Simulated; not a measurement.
Program: an electronic-structure code.

input.yaml

```yaml
crystal:
  periodic: [false, false, false]
  atoms:
    - { symbol: Hf, position_ang: [0.045365, -0.07911, 0.230692] }
    - { symbol: "N", position_ang: [-0.275761, 0.205183, 2.20001] }
    - { symbol: H, position_ang: [-1.159717, 0.00747, 2.685366] }
    - { symbol: H, position_ang: [0.31357, 0.781584, 2.813635] }
    - { symbol: Cl, position_ang: [2.348773, 0.366518, -0.253126] }
    - { symbol: Cl, position_ang: [-0.886157, 1.852766, -0.782164] }
    - { symbol: Cl, position_ang: [-1.530994, -1.682148, -0.595932] }
    - { symbol: S, position_ang: [1.367411, -2.656854, 0.660963] }
    - { symbol: H, position_ang: [0.499313, -3.280942, 1.506241] }
    - { symbol: H, position_ang: [2.243898, -2.359468, 1.661413] }
basis:
  gaussian: { orbitals: def2-SVP }
hamiltonian:
  xc: pbe
neb:
  order_check: false
  images: 8
  f_tol: 0.05
  max_iterations: 8
  climbing: false
  final_atoms:
    - { symbol: Hf, position_ang: [0.045365, -0.07911, 0.230692] }
    - { symbol: "N", position_ang: [-0.275761, 0.205183, 2.20001] }
    - { symbol: H, position_ang: [-1.159717, 0.00747, 2.685366] }
    - { symbol: H, position_ang: [0.31357, 0.781584, 2.813635] }
    - { symbol: Cl, position_ang: [2.348773, 0.366518, -0.253126] }
    - { symbol: Cl, position_ang: [-0.886157, 1.852766, -0.782164] }
    - { symbol: Cl, position_ang: [-1.530994, -1.682148, -0.595932] }
    - { symbol: S, position_ang: [1.367411, -2.656854, 0.660963] }
    - { symbol: H, position_ang: [0.499313, -3.280942, 1.506241] }
    - { symbol: H, position_ang: [2.243898, -2.359468, 1.661413] }
  initial_path: idpp
```

Command:

```bash
$ dft run input.yaml --threads 4 --pin off --max-ram 5120MiB --backend cpu --events-out ev --progress --plain --runs-dir out
```

Question: Does this input run?

Answer: The input was rejected before any iteration.

```
Error: invalid value for `neb.final_atoms`: is identical to crystal.atoms — the two endpoints must differ for a path to exist
```

A run of the PBE/def2-SVP path search behind this (10 atoms in its input) lasted 0.03 s of wall time on 4 threads of AMD EPYC 7R32 (Zen 2). The host was shared with other jobs. The program was a development build.
